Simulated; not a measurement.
Reactions of C6H12, SMILES `C=C(C)CCC`.

Isolated molecules relaxed with PBE0-D4/def2-TZVP; ΔE leaves out vibrations. CCSD(T)/CBS adds triple-zeta CCSD(T) − MP2 to the extrapolated MP2 energy (def2 sets, frozen cores). This one scheme is used for every species. Each species was taken in one conformer, which may not be the lowest.

Task: Order these by ΔE at CCSD(T)/CBS, lowest first. (Best estimate.)
A. `C=C(C)CCC` + `C=S` → `C=C(C)C=S` + `CCC`
B. `C=C(C)CCC` + `CCO` → `CCCOCC` + `C=CC`
C. `C=C(C)CCC` → `C/C=C\CCC`
D. `C=C(C)CCC` + `COC=O` → `COC(C)=O` + `C=CCCC`
E. `C=C(C)CCC` + H₂O → `C=C(C)O` + `CCC`
F. `C=C(C)CCC` + `[BH2][AlH][OH]` → `[BH2][AlH][O]C` + `C=CCCC`

Result: A (-43.7 kJ/mol), D (-15.9 kJ/mol), C (+7.2 kJ/mol), E (+24.5 kJ/mol), B (+44.3 kJ/mol), F (+76.8 kJ/mol).

Largest T1 diagnostic: 0.016, for `C=S`.

Wall-clock times of runs on species here: PBE0-D4/def2-TZVP vibrational analysis (11 runs), 0.8 s to 2.4 min each. They ran on 2 to 4 threads of Arm Neoverse V1 (where recorded). Some shared hosts; development build.
